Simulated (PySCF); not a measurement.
**Finite-field polarisability of Co⁺ (cobalt, charge +1)**

[Ar] 3d8, high-spin 3F determinant. All numbers are calculated (PySCF 2.14, no relativity, point nucleus, in dyall-av2z (16s12p7d2f, 101 functions)). Frozen: [Ar]. Energy changes in a uniform field (μhartree):

```tsv
axis	F (au)	HF	MP2	CCSD	CCSD(T)
x	0.0057	-100.054	-132.174	-124.881	-132.726
x	0.0114	-400.394	-529.082	-499.880	-531.339
y	0.0057	-100.054	-132.174	-124.881	-132.725
y	0.0114	-400.394	-529.082	-499.880	-531.339
z	0.0057	-100.054	-132.174	-124.881	-132.725
z	0.0114	-400.394	-529.082	-499.880	-531.339
```

Derive α along x at CCSD(T) from the two fields.

With ΔE = −αF²/2 − γF⁴/24, α = −(16 ΔE(F) − ΔE(2F))/(6F²) = 8.168 bohr³.

And the mean polarisability at each level?

HF 6.158, MP2 8.134, CCSD 7.686, CCSD(T) 8.168 bohr³.

A double-zeta set is small for polarisabilities.
